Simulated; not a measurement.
Two structures of C₂H₉NSi, singlet, reached by relaxing down either side of one saddle point (PBE0-D4/def2-TZVP). Energies are electronic, without zero-point energy. Basis: def2-TZVPP and def2-QZVPP; cores frozen in the correlated methods. Extrapolation: Hartree–Fock as exp(−7.88 √X), correlation as X^−2.97. First:

```xyz
13
angstrom
Si -0.5009 0.0906 0.6589
N 0.6480 -0.2877 -0.5634
C 1.9009 -0.9568 -0.2876
H 0.2398 0.7887 1.7476
H -1.1453 -1.1056 1.2914
C -1.8378 1.1639 -0.0755
H 0.2946 -0.4726 -1.4893
H 1.8170 -2.0504 -0.2262
H 2.6483 -0.7181 -1.0501
H 2.2968 -0.6060 0.6691
H -1.4199 2.0863 -0.4839
H -2.5757 1.4274 0.6863
H -2.3657 0.6406 -0.8773
```

Second:

```
13
angstrom
Si -0.6961 0.0290 1.1528
N 0.7490 0.0389 -0.2518
C 1.8077 -0.9443 0.0088
H 1.1390 0.9761 -0.2719
H -1.1215 -1.3459 0.6242
C -1.8875 1.0729 0.0535
H 0.3237 -0.1227 -1.1604
H 1.3629 -1.9385 -0.0007
H 2.6073 -0.8914 -0.7328
H 2.2104 -0.7604 1.0045
H -1.6285 2.1364 0.0721
H -2.8880 0.9958 0.4932
H -1.9782 0.7543 -0.9916
```

(1) Which bonds change from the first to the second?

(2) Give the saddle point's structure and its height above each. (Judge from chemistry; the value comes from the calculation.)

The T1 diagnostic stays at or below 0.012. The restricted Hartree–Fock reference is unstable towards an unrestricted one at one or more of these structures.

## Answers

(1) C₂H₉NSi (CN[SiH2]C) → CH₄Si ([CH3][SiH]) + CH₅N ([CH3][NH2]) (still joined by a long Si–N bond); bonds formed: N2–H4; bonds broken: Si1–H4; bonds weakened to dative contacts: Si1–N2.

(2) By the calculation: 3.161 eV above the first and 1.518 eV above the second (CCSD(T) at an estimated basis limit (MP2 extrapolated from triple and quadruple zeta, plus CCSD(T) − MP2 in triple zeta)).
Si1  (-0.529, 0.273, 0.951)
N2  (0.826, 0.072, -0.353)
C3  (1.755, -1.020, -0.183)
H4  (0.922, 0.946, 0.696)
H5  (-0.927, -1.138, 1.302)
C6  (-1.953, 0.999, -0.043)
H7  (0.657, 0.348, -1.313)
H8  (1.315, -1.984, -0.468)
H9  (2.676, -0.865, -0.749)
H10  (2.017, -1.087, 0.880)
H11  (-1.685, 1.973, -0.460)
H12  (-2.825, 1.150, 0.599)
H13  (-2.248, 0.333, -0.860)
(Å)

Losses and insertions of silylenes and their heavier kin drive the gas-phase chemistry of silicon and germanium vapour deposition.

Labels in which every atom is bracketed show which atoms are joined, not bond orders.

For scale, one of the runs: CCSD(T)/def2-TZVPP, 261 basis functions, launched by `dft run in.yaml --threads 4 --pin off --events-out ev --progress --plain --max-ram 9574MiB`. Hardware: 4 CPU threads of an Arm Neoverse V2, shared host. Wall time 2.2 min; peak host memory 6.2 GiB.
